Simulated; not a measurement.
Program: an electronic-structure code.

input.yaml

```yaml
crystal:
  periodic: [false, false, false]
  atoms:
    - { symbol: Al, position_ang: [-1.093634, 1.048666, -0.550427] }
    - { symbol: O, position_ang: [-1.02867, 0.505116, 1.121954] }
    - { symbol: C, position_ang: [-0.120877, -0.360401, 1.566307] }
    - { symbol: C, position_ang: [0.849541, -0.925677, 0.809395] }
    - { symbol: Ga, position_ang: [0.906135, -0.426933, -1.051672] }
    - { symbol: H, position_ang: [-2.167219, 2.068139, -1.070729] }
    - { symbol: H, position_ang: [0.569528, 1.346003, -0.932946] }
    - { symbol: H, position_ang: [-0.229316, -0.585449, 2.637907] }
    - { symbol: H, position_ang: [1.536876, -1.623844, 1.293513] }
    - { symbol: H, position_ang: [1.699603, -0.690033, -2.352535] }
    - { symbol: H, position_ang: [-0.856567, -0.412687, -1.450267] }
basis:
  gaussian: { orbitals: def2-SVP }
hamiltonian:
  xc: pbe0
neb:
  order_check: false
  images: 7
  f_tol: 0.05
  max_iterations: 8
  initial_path: linear
  final_atoms:
    - { symbol: Al, position_ang: [-1.093634, 1.048666, -0.550427] }
    - { symbol: O, position_ang: [-1.02867, 0.505116, 1.121954] }
    - { symbol: C, position_ang: [-0.120877, -0.360401, 1.566307] }
    - { symbol: C, position_ang: [0.849541, -0.925677, 0.809395] }
    - { symbol: Ga, position_ang: [0.906135, -0.426933, -1.051672] }
    - { symbol: H, position_ang: [-2.167219, 2.068139, -1.070729] }
    - { symbol: H, position_ang: [0.569528, 1.346003, -0.932946] }
    - { symbol: H, position_ang: [-0.229316, -0.585449, 2.637907] }
    - { symbol: H, position_ang: [1.536876, -1.623844, 1.293513] }
    - { symbol: H, position_ang: [1.699603, -0.690033, -2.352535] }
    - { symbol: H, position_ang: [-0.856567, -0.412687, -1.450267] }
```

Launched with:

```bash
$ dft run input.yaml --threads 2 --pin off --max-ram 3072MiB --backend cpu --events-out ev --progress --plain --runs-dir out
```

Q: What happens when this is run?

A: The input was rejected before any iteration.

```
Error: invalid value for `neb.final_atoms`: is identical to crystal.atoms — the two endpoints must differ for a path to exist
```

The PBE0/def2-SVP path search behind this (11 atoms in its input) lasted 0.03 s of wall time on 2 threads of Arm Neoverse V1. The host was shared with other jobs. The program was a development build.
